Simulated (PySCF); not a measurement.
Species: CH6BBrClP.
SMILES with atom numbers: `[PH3+:1][B@H-:2]([Br:3])[CH2:4][Cl:5]` (hydrogens: H6, H7, H8 on P1; H9 on B2; H10, H11 on C4)

Method: PBE0-D3(BJ)/def2-SVP geometry optimisation, gas phase in PySCF; density fitting, grid level 1; the optimiser is geomeTRIC in internal coordinates, started from a GFN2-xTB structure with every atom displaced at random (about 0.01 Å).

Step 6: E = -93635.5837 eV
```
atom  x, y, z in Å  |  force x, y, z in eV/Å
P1      1.4060    0.1396    0.3558   -0.001  -0.009  -0.017
B2     -0.2910    0.4578   -0.5938    0.018  -0.029  -0.052
Br3    -0.7089    2.3963   -0.2189    0.010   0.003   0.025
C4     -1.4270   -0.5256   -0.0369   -0.018   0.075   0.013
Cl5    -0.8065   -2.2194    0.0769    0.025  -0.018  -0.003
H6      2.3918    1.0890    0.0070    0.000  -0.002   0.015
H7      2.0712   -1.0838    0.1141    0.022   0.002   0.009
H8      1.4313    0.2125    1.7687   -0.039   0.010   0.003
H9      0.0504    0.2892   -1.7498   -0.031  -0.010  -0.008
H10    -2.2947   -0.5470   -0.7113    0.002  -0.001   0.003
H11    -1.7863   -0.2529    0.9656    0.012  -0.022   0.011
```

Step 7: E = -93635.5872 eV
```
atom  x, y, z in Å  |  force x, y, z in eV/Å
P1      1.4052    0.1385    0.3461    0.001  -0.065   0.041
B2     -0.2909    0.4557   -0.6072    0.063  -0.049  -0.120
Br3    -0.6922    2.3951   -0.2169   -0.001   0.011   0.018
C4     -1.4220   -0.5230   -0.0349    0.019  -0.012   0.050
Cl5    -0.8030   -2.2236    0.0625   -0.001   0.056  -0.017
H6      2.3952    1.0920    0.0240    0.006   0.006  -0.008
H7      2.0842   -1.0855    0.1289   -0.013   0.058   0.009
H8      1.3897    0.2185    1.7596   -0.021  -0.001  -0.021
H9      0.0311    0.2846   -1.7701   -0.034   0.012   0.042
H10    -2.3022   -0.5392   -0.6917   -0.013  -0.007  -0.011
H11    -1.7586   -0.2574    0.9769   -0.004  -0.009   0.016
```

Question: Estimate the geometry and energy of step 8. (The exact step hangs on the optimiser's Hessian estimate; all steps are aligned on step 7, rigid shifts and turns removed.)

Answer: E = -93635.5891 eV, largest force 0.118 eV/Å
```
atom  x, y, z in Å  |  force x, y, z in eV/Å
P1      1.4025    0.1358    0.3391    0.005  -0.044   0.047
B2     -0.2891    0.4520   -0.6232    0.049  -0.040  -0.099
Br3    -0.6754    2.3934   -0.2196   -0.005   0.015   0.008
C4     -1.4152   -0.5200   -0.0307    0.025  -0.056   0.040
Cl5    -0.7985   -2.2242    0.0393   -0.014   0.062  -0.011
H6      2.3955    1.0939    0.0404    0.005   0.007  -0.012
H7      2.0958   -1.0841    0.1465   -0.019   0.046   0.002
H8      1.3449    0.2230    1.7508   -0.003  -0.008  -0.020
H9      0.0123    0.2785   -1.7902   -0.020   0.019   0.044
H10    -2.3107   -0.5294   -0.6667   -0.013  -0.003  -0.008
H11    -1.7257   -0.2631    0.9918   -0.010   0.003   0.008
```

The energy changes by -0.0019 eV. The first-order estimate −F·Δx gives -0.0034 eV and the mean of the old and new forces, exact on a quadratic surface, -0.0021 eV. The step makes an angle of 78° with the force vector and moves no atom by more than 0.046 Å.

What follows is the cost of the whole optimisation. The run took 85 s wall on one thread of an Arm Neoverse V2, no GPU, on a shared host, and the process peaked at 0.54 GiB of memory.
